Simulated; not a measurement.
C₁₅H₁₅Br₃MoN₃⁺, that is mer-MoBr3(py)3 with one electron fewer. Total charge 1; triplet. Geometry r2SCAN-D4/def2-SVP; atoms count from 1.

Cartesian coordinates in Å:
```
Mo 0.8822 -0.5067 -0.5157
Br 1.5228 -1.0489 1.8216
Br -0.2543 0.3209 -2.5629
Br 2.7655 -1.5887 -1.6171
N -0.8873 0.5096 0.5190
C -1.2089 1.7908 0.2395
C -2.2708 2.4458 0.8554
C -3.0493 1.7512 1.7834
C -2.7244 0.4230 2.0662
C -1.6351 -0.1575 1.4239
H -0.6000 2.2945 -0.5148
H -2.4821 3.4855 0.5962
H -3.8949 2.2368 2.2780
H -3.2988 -0.1655 2.7850
H -1.3339 -1.1839 1.6459
N 1.9933 1.3986 -0.3996
C 2.0380 2.1263 0.7396
C 2.7254 3.3321 0.8291
C 3.4031 3.8120 -0.2934
C 3.3601 3.0617 -1.4700
C 2.6468 1.8678 -1.4877
H 1.5141 1.7119 1.6038
H 2.7303 3.8767 1.7759
H 3.9575 4.7535 -0.2513
H 3.8742 3.3895 -2.3761
H 2.5903 1.2586 -2.3919
N -0.2903 -2.3767 -0.5960
C -1.5782 -2.3901 -1.0089
C -2.3344 -3.5563 -1.0586
C -1.7462 -4.7636 -0.6762
C -0.4162 -4.7526 -0.2516
C 0.2765 -3.5469 -0.2213
H -2.0007 -1.4319 -1.3197
H -3.3697 -3.5089 -1.4035
H -2.3138 -5.6975 -0.7111
H 0.0931 -5.6684 0.0563
H 1.3162 -3.5027 0.1084
```

In the def2 sets Mo takes a core potential; there is no spin–orbit coupling. Single mean-field runs in def2-TZVP are fitted with def2-universal-jkfit. The name describes the quartet; other states may take another shape.

(1) Estimate the Mulliken populations of the heavy atoms from the PBE0/def2-TZVP orbitals of the program.

(2) Where does the spin sit?

(3) And the Mayer bond orders between heavy atoms (over 0.3)?

Results:

(1) 
| atom | charge (e) | spin (α − β) | d electrons |
| --- | --- | --- | --- |
| Mo1 | 0.35 | 2.09 | 4.20 |
| Br2 | -0.25 | -0.01 | – |
| Br3 | -0.25 | -0.01 | – |
| Br4 | -0.22 | 0.00 | – |
| N5 | -0.16 | -0.04 | – |
| C6 | 0.00 | 0.01 | – |
| C7 | -0.10 | -0.01 | – |
| C8 | -0.11 | 0.01 | – |
| C9 | -0.10 | -0.01 | – |
| C10 | 0.00 | 0.01 | – |
| N16 | -0.12 | -0.07 | – |
| C17 | -0.01 | 0.03 | – |
| C18 | -0.10 | -0.02 | – |
| C19 | -0.11 | 0.03 | – |
| C20 | -0.10 | -0.02 | – |
| C21 | 0.02 | 0.03 | – |
| N27 | -0.12 | -0.07 | – |
| C28 | -0.01 | 0.03 | – |
| C29 | -0.10 | -0.02 | – |
| C30 | -0.11 | 0.03 | – |
| C31 | -0.10 | -0.02 | – |
| C32 | 0.02 | 0.03 | – |
Mulliken values depend strongly on the basis.

(2) Summed by element: Mo 2.09, Br -0.02, N -0.18, C 0.12, H -0.01, of 2 unpaired in all. Largest on single atoms: Mo1 2.09, N16 -0.07, N27 -0.07.

(3) Mo1–Br2 1.26 (2.48 Å); Mo1–Br3 1.26 (2.48 Å); Mo1–Br4 1.27 (2.44 Å); Mo1–N5 0.43 (2.29 Å); Mo1–N16 0.50 (2.21 Å); Mo1–N27 0.50 (2.21 Å); N5–C6 1.32 (1.35 Å); N5–C10 1.32 (1.35 Å); C6–C7 1.47 (1.39 Å); C7–C8 1.44 (1.40 Å); C8–C9 1.44 (1.40 Å); C9–C10 1.47 (1.39 Å); N16–C17 1.31 (1.35 Å); N16–C21 1.30 (1.35 Å); C17–C18 1.47 (1.39 Å); C18–C19 1.44 (1.40 Å); C19–C20 1.44 (1.40 Å); C20–C21 1.48 (1.39 Å); N27–C28 1.31 (1.35 Å); N27–C32 1.30 (1.35 Å); C28–C29 1.47 (1.39 Å); C29–C30 1.44 (1.40 Å); C30–C31 1.44 (1.40 Å); C31–C32 1.48 (1.39 Å).
